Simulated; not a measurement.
```xyz
13

Al    2.308    1.174   -0.464
C     0.710    0.584    0.481
Si   -0.370   -0.592   -0.466
C    -1.970   -1.000    0.450
Cl   -2.890    0.500    0.764
H     3.672    0.381   -0.282
H     2.240    2.441   -1.416
H     0.998    0.097    1.420
H     0.093    1.459    0.719
H    -0.743   -0.027   -1.791
H     0.339   -1.886   -0.698
H    -1.777   -1.471    1.415
H    -2.612   -1.661   -0.133
```

Total charge 0; spin multiplicity 1.

(1) List the CAM-B3LYP/def2-TZVPP orbital energies in eV. (Best estimate.)

## Answers

(1) Computed: Occupied: -2764.30, -1800.97, -1526.32, -280.04, -278.20, -259.04, -198.16, -197.92, -197.91, -145.54, -114.38, -100.87, -100.86, -100.85, -75.14, -74.91, -74.90, -25.47, -21.21, -20.28, -16.00, -14.30, -13.64, -13.25, -13.06, -12.10, -10.92, -10.81, -9.93, -9.87, -9.79, -9.24. Lowest empty: -0.61, 1.17, 1.41, 2.00, 2.32, 2.54, 2.90, 3.15.
